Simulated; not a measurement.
Cost and result up the ladder for Al(PMe3)H3 (C3H12AlP) (17 atoms). The state is a singlet with charge 0. Geometry: r2SCAN-D4/def2-SVP.

Cartesian coordinates in Å:
```
Al 1.037 2.203 0.101
C -0.037 -0.909 1.597
C -1.757 -0.003 -0.540
C 0.810 -1.178 -1.152
P -0.009 -0.015 0.000
H -0.512 -1.899 1.500
H -0.588 -0.309 2.337
H 0.995 -1.033 1.959
H -2.345 0.616 0.155
H -1.823 0.452 -1.540
H -2.180 -1.020 -0.572
H 0.799 -0.748 -2.165
H 1.860 -1.307 -0.849
H 0.308 -2.158 -1.164
H 2.508 1.770 0.591
H 0.069 2.900 1.182
H 0.866 2.638 -1.439
```

The program on 4 threads of Intel Xeon 6975P-C on a shared host. Times are rough, and most runs start from the orbitals of an earlier one. CAM-B3LYP-D4/def2-TZVP serves as the yardstick here, not as an exact answer. Differences are given only for rows in sets of like size (and for xTB, whose basis is part of the method), since another set adds its own error. Binding counts from free atoms at the same level (Al doublet, C triplet, P quartet, H doublet; other spins of the atoms weren't run), without zero-point energy or a counterpoise term.

Correlated methods freeze 13 core orbitals. The rows differ in basis, and correlated rows in double-zeta sets carry the largest basis error. Another isomer (singlet) lies 0.08 eV lower at r2SCAN-D4/def2-TZVP; other spin states weren't run for this one.

Correlated methods converge slowly with the basis, most of all in double-zeta sets.

```json
{"level": "HF/STO-3G", "functions": "45", "wall time": "0.15 s"}
{"level": "PBE-D4/def2-SVP", "functions": "138", "wall time": "0.95 s"}
{"level": "PBE0-D4/def2-SVP", "functions": "138", "wall time": "1.1 s"}
{"level": "PBE-D4/def2-TZVP (with forces)", "functions": "239", "wall time": "1.8 s"}
{"level": "BHLYP-D4/def2-TZVP", "functions": "239", "wall time": "2.1 s"}
{"level": "PBE0-D4/def2-TZVP", "functions": "239", "wall time": "2.2 s"}
{"level": "MP2/def2-TZVP", "functions": "239", "wall time": "2.3 s"}
{"level": "r2SCAN-D4/def2-TZVP", "functions": "239", "wall time": "2.5 s"}
{"level": "CAM-B3LYP-D4/def2-TZVP", "functions": "239", "wall time": "2.5 s"}
{"level": "B97M-V/def2-TZVP", "functions": "239", "wall time": "5.5 s"}
{"level": "CCSD(T)/def2-SVP", "functions": "138", "wall time": "5.5 s"}
```

Q: Estimate what each level gives for the binding energy per atom (eV).

A: 
```
                         level  binding energy per atom (eV)  difference from CAM-B3LYP-D4/def2-TZVP (eV)
                     HF/STO-3G                          3.56                                            –
               PBE-D4/def2-SVP                          3.55                                            –
              PBE0-D4/def2-SVP                          3.52                                            –
PBE-D4/def2-TZVP (with forces)                          3.54                                         0.00
            BHLYP-D4/def2-TZVP                          3.47                                        -0.07
             PBE0-D4/def2-TZVP                          3.51                                        -0.02
                 MP2/def2-TZVP                          3.37                                        -0.16
           r2SCAN-D4/def2-TZVP                          3.52                                        -0.01
        CAM-B3LYP-D4/def2-TZVP                          3.53                                         0.00
              B97M-V/def2-TZVP                          3.54                                         0.01
              CCSD(T)/def2-SVP                          3.34                                            –
```
